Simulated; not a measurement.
Input:

Input:
```yaml
crystal:
  periodic: [false, false, false]
  atoms:
    - {symbol: W, position_ang: [-0.04983388, -0.06390797, -0.04952677]}
    - {symbol: O, position_ang: [1.76658929, -0.18117055, -0.57962878]}
    - {symbol: O, position_ang: [-0.41644217, -0.59383319, 1.54559479]}
    - {symbol: O, position_ang: [-0.88918372, 1.36615250, -0.50784335]}
basis:
  gaussian:
    orbitals: def2-TZVPP
hamiltonian:
  xc: pbe
magnetization: {spin_polarized: true, initial_magnetization: 2}
correlation: {method: rpa, electrons: outside_noble_gas}
```

Predict the final energy.

-292.36831 Eh (RPA@PBE/def2-TZVPP). The basis has 149 functions.

This is the triplet set in the input (⟨S²⟩ = 2.007), an excited state of WO₃. The ground state of this d⁰ molecule is a closed-shell singlet, which was not computed here.
